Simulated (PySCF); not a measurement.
Compound: C₇H₄FOP.
SMILES with atom numbers: `[O:1]=[C:2]=[P:3][c:4]1[cH:5][cH:6][cH:7][c:8]([F:9])[cH:10]1`

Geometry (GFN2-xTB, Å), atoms numbered from 1 in this order:
```xyz
14
C7H4FOP angstrom
O      4.0704    0.7360    0.0718
C      3.2449   -0.0659   -0.0794
P      2.2705   -1.3709   -0.3163
C      0.6401   -0.5496   -0.2218
C      0.4577    0.8149   -0.0031
C     -0.8178    1.3435    0.0513
C     -1.9313    0.5352   -0.1092
C     -1.7332   -0.8164   -0.3251
F     -2.8036   -1.6194   -0.4833
C     -0.4709   -1.3733   -0.3842
H      1.3115    1.4636    0.1248
H     -0.9476    2.4014    0.2212
H     -2.9318    0.9344   -0.0695
H     -0.3596   -2.4339   -0.5543
```

Probes without a nucleus sit at each ring's centroid and 1 Å off its mean plane on both sides; NICS is minus the shielding there, NICSzz its component along the normal. Level: GIAO PBE0/pcSseg-1 (PySCF, non-relativistic, gas phase) on the GFN2-xTB geometry, one conformer.

Ring bond lengths (Å), with Mayer bond orders in brackets: C4–C5 1.394 (1.34), C5–C6 1.382 (1.48), C6–C7 1.385 (1.40), C7–C8 1.383 (1.43), C8–C10 1.381 (1.44), C10–C4 1.393 (1.38).

Q: Give the NICS values of each ring in ppm.

A: 
```tsv
ring	type	NICS(0)	NICS(1), two faces	NICS(1)zz, two faces	rms pucker (Å)	centre to ring atoms, mean (Å)
C4–C5–C6–C7–C8–C10	6-membered carbocycle; formal bonds all aromatic	-9.0	-10.4 / -10.4	-25.2 / -25.2	0.00	1.39
```

Q: What do they say, and how far can they be read as aromaticity?

A: 
- C4–C5–C6–C7–C8–C10: mean NICS(1)zz -25.2 ppm, shielded. The ring is flat and has no four-coordinate atom; by the NICS criterion it is aromatic.

Q: How equal are the bonds by HOMA? Use HOMA with the parameters of Krygowski (1993).

A: 
- C4–C5–C6–C7–C8–C10: HOMA 0.99 = 1 − EN − GEO, with mean bond length 1.386 Å, EN = α(Ropt − mean)² = 0.001 and GEO = α × variance = 0.007. The geometric and the magnetic index point the same way.

Q: How shielded are the nuclei of the rings and their hydrogens (means over atoms taken as equivalent)?

A: 
| atoms | environment | σ isotropic (ppm) |
| --- | --- | --- |
| C4 | substituted aromatic carbon | 53.6 |
| C5 | aromatic CH carbon | 54.0 |
| C6 | aromatic CH carbon | 50.5 |
| C7 | aromatic CH carbon | 66.9 |
| C8 | aromatic C–F carbon | 13.5 |
| C10 | aromatic CH carbon | 61.0 |
| H11 | aromatic hydrogen | 24.36 |
| H12 | aromatic hydrogen | 24.23 |
| H13 | aromatic hydrogen | 24.59 |
| H14 | aromatic hydrogen | 24.45 |

Time and hardware: the PBE0/pcSseg-1 NMR shielding run behind this (14 atoms in its input) needed 62 s of wall time on one thread of Arm Neoverse N1, with a peak memory of 0.85 GiB. The host was shared with other jobs.
